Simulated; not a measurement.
Task: The mean radii <r> (bohr) of the occupied orbitals of an atom or ion are listed with their occupations. Calculated with a radial shooting solver on a logarithmic mesh with Libxc functionals: Dirac Kohn-Sham, relativistic LDA (MacDonald-Vosko exchange, VWN5 correlation), spin-unpolarised, spherical densities, finite nucleus; Fermi nuclear charge, rms radius of each element as measured or else 0.836 A^(1/3) + 0.57 fm.

| orbital | occ. | <r> |
|---|---|---|
| 1s1/2 | 2 | 0.01395 |
| 2s1/2 | 2 | 0.05778 |
| 2p1/2 | 2 | 0.04684 |
| 2p3/2 | 4 | 0.05687 |
| 3s1/2 | 2 | 0.1502 |
| 3p1/2 | 2 | 0.1411 |
| 3p3/2 | 4 | 0.1592 |
| 3d3/2 | 4 | 0.1373 |
| 3d5/2 | 6 | 0.1426 |
| 4s1/2 | 2 | 0.3268 |
| 4p1/2 | 2 | 0.3251 |
| 4p3/2 | 4 | 0.3613 |
| 4d3/2 | 4 | 0.3581 |
| 4d5/2 | 6 | 0.3690 |
| 4f5/2 | 6 | 0.3590 |
| 4f7/2 | 8 | 0.3644 |
| 5s1/2 | 2 | 0.6807 |
| 5p1/2 | 2 | 0.7073 |
| 5p3/2 | 4 | 0.7824 |
| 5d3/2 | 4 | 0.8661 |
| 5d5/2 | 6 | 0.8904 |
| 6s1/2 | 2 | 1.354 |

Name the element and its charge. Open shells, if any, fill j = l - 1/2 first.

Result: Z = 91, protactinium, charge +11: Pa11+ in [Hg]. The 1s radius gives Z: for a bare nucleus <r> = (2 gamma + 1)/(2Z) with gamma = sqrt(1 - (Z/c)^2), 0.01371 bohr for Z = 91, and screening makes it slightly larger (0.01395 here). The occupations add up to 80, and the charge is Z minus that.

The run behind this needed 0.15 s (wall time) on one thread (processor not recorded).
